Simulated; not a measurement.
Computed with an electronic-structure code on PBE0-D4/def2-TZVP structures; ΔE is electronic, products minus reactants. CBS: MP2 limit from def2 TZ/QZ plus the TZ coupled-cluster correction, frozen cores. DFT in def2-TZVPP. One conformer a species, not always the lowest.

`N=C=C[SiH3]` + `NC(N)(N)F` → `NC(N)(N)[SiH3]` + `N=C=CF`  (formal exchange of groups at the Si–C bond)

`N=C=C[SiH3]`:

Cartesian coordinates in Å:
```
N 1.737 1.075 -1.320
C 1.188 0.420 -0.456
C 0.572 -0.374 0.380
Si -1.270 -0.529 0.363
H 1.929 2.053 -1.124
H 1.181 -0.934 1.083
H -1.811 0.364 -0.692
H -1.681 -1.932 0.085
H -1.846 -0.143 1.679
```

`NC(N)(N)F`:

Cartesian coordinates in Å:
```
N -0.988 -0.324 0.881
C -0.152 0.029 -0.235
N 0.189 1.389 -0.105
N 1.057 -0.706 -0.492
F -0.953 -0.242 -1.353
H -1.309 -1.279 0.795
H -0.475 -0.218 1.746
H 0.731 1.700 -0.898
H -0.637 1.955 0.022
H 0.850 -1.682 -0.655
H 1.688 -0.622 0.293
```

`NC(N)(N)[SiH3]`:

Cartesian coordinates in Å:
```
N -1.419 0.544 -0.623
C -0.298 -0.192 -0.088
N 0.036 -1.194 -1.091
N -0.651 -0.928 1.130
Si 1.159 1.025 0.190
H -2.206 -0.097 -0.697
H -1.695 1.288 0.006
H 0.081 -0.747 -1.998
H 0.931 -1.632 -0.908
H -0.030 -1.714 1.280
H -0.606 -0.335 1.950
H 1.566 1.713 -1.065
H 2.309 0.219 0.690
H 0.823 2.051 1.222
```

`N=C=CF`:

```xyz
6

N    -1.382   -0.049   -0.823
C    -0.358    0.000   -0.159
C     0.649    0.078    0.673
F     1.465    1.147    0.686
H    -1.273   -0.468   -1.749
H     0.899   -0.708    1.371
```

CCSD(T)/CBS gives +172.9 kJ/mol.

(1) Another level gave +174.2 kJ/mol. Which?
A. PBE-D4/def2-TZVPP
B. HF/def2-TZVPP
C. r2SCAN-D4/def2-TZVPP
D. PBE0-D4/def2-TZVPP

Largest T1 diagnostic among the species: 0.015.

Results:

(1) D. PBE0-D4 174.2, PBE-D4 161.2, r2SCAN-D4 182.4, HF/def2-TZVPP 202.9 kJ/mol.

From PBE to PBE0 (25 % exact exchange), in def2-TZVPP and without D4, ΔE moves by +12.6 kJ/mol. In def2-TZVPP, CCSD(T) changes the Hartree–Fock value by −28.6 kJ/mol (the triples alone add −2.9 kJ/mol) and MP2 changes it by −18.4 kJ/mol. The D4 term adds −5.8 kJ/mol with B3LYP and −3.2 kJ/mol with PBE0; it sums over pairs of atoms, weighted by their polarisabilities, and B3LYP, whose exchange is more repulsive, gets the larger term.

B3LYP here is the variant with VWN-RPA as its local correlation; programs differ in this.

CCSD(T)/CBS has its own doubt, a few kJ/mol and more with outer-core shells, so smaller differences from it don't rank the levels.

Wall-clock times of runs on species here (6 to 14 atoms): PBE-D4/def2-TZVPP single point (4 runs), 1.1 to 3.4 s each; PBE0-D4/def2-TZVPP single point (4 runs), 0.9 to 5.5 s each; r2SCAN-D4/def2-TZVPP single point (4 runs), 1.4 to 6.5 s each; PBE0-D4/def2-TZVP relaxation (4 runs), 16 to 60 s each; CCSD(T)/def2-TZVPP single point (4 runs), 8.5 s to 3.3 min each; PBE0-D4/def2-TZVP vibrational analysis (3 runs), 27 s to 2 min each. They ran on 2 to 4 threads of various Arm Neoverse and Intel Xeon processors (where recorded). Some hosts were shared with other jobs. The program was a development build.
